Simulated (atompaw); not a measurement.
**Cutoff test, Nd, PAW (atompaw)**

atompaw 4.2.0.5 input, output lines left out:

```
Nd 60
LDA-PW scalarrelativistic loggrid 2001 logderivrange -5 5 251
6 6 5 4 0 0
6 1 0
5 2 0.5
4 3 3.5
0 0 0
c
c
c
c
v
v
c
c
c
v
v
c
c
v
v
3
3.00 2.50 2.90 1.65
n
n
y
3.1
n
y
2.7
n
custom polynom2 7 10 vanderbiltortho sinc
4 0 troulliermartins
1.60
3.00
2.65
3.00
3.00
3.00
1.90
1.90
```

The pseudo-atom Hamiltonian at the reference potential is diagonalised in spherical Bessel functions j_l(qr) that vanish at 20 bohr, with q² up to the cutoff. All-electron valence levels (Ry): 5s -3.0991, 6s -0.2819, 5p -1.7227, 6p -0.0992, 5d -0.1875, 4f -0.3205.

How do the lowest levels (Ry) of each channel move with the cutoff, and are there ghosts?

```csv
cutoff (Ry),s #1,s #2,s #3,p #1,p #2,d #1,d #2,f #1,Σ f·Δε (mRy)
8,-3.0714,-0.2815,0.0024,-1.6780,-0.0982,-0.1722,0.0466,0.0933,1781.1
15,-3.0901,-0.2818,0.0022,-1.7169,-0.0990,-0.1852,0.0452,-0.0902,860.6
30,-3.0989,-0.2819,0.0021,-1.7216,-0.0992,-0.1870,0.0450,-0.3188,13.5
45,-3.0991,-0.2819,0.0021,-1.7224,-0.0992,-0.1874,0.0450,-0.3194,6.1
60,-3.0991,-0.2819,0.0021,-1.7226,-0.0992,-0.1874,0.0450,-0.3196,4.0
90,-3.0991,-0.2819,0.0021,-1.7227,-0.0992,-0.1875,0.0450,-0.3199,2.6
140,-3.0991,-0.2819,0.0021,-1.7227,-0.0992,-0.1875,0.0450,-0.3202,1.2
200,-3.0991,-0.2819,0.0021,-1.7227,-0.0992,-0.1875,0.0450,-0.3204,0.5
400,-3.0991,-0.2819,0.0021,-1.7227,-0.0992,-0.1875,0.0450,-0.3205,0.0
```

Result: no extra level below or beside the all-electron valence levels (s, p, d, f tested); 10 mRy is reached at 35 Ry and 1 mRy at 160 Ry.

The atompaw run behind this took 10 s on one thread (processor not recorded).
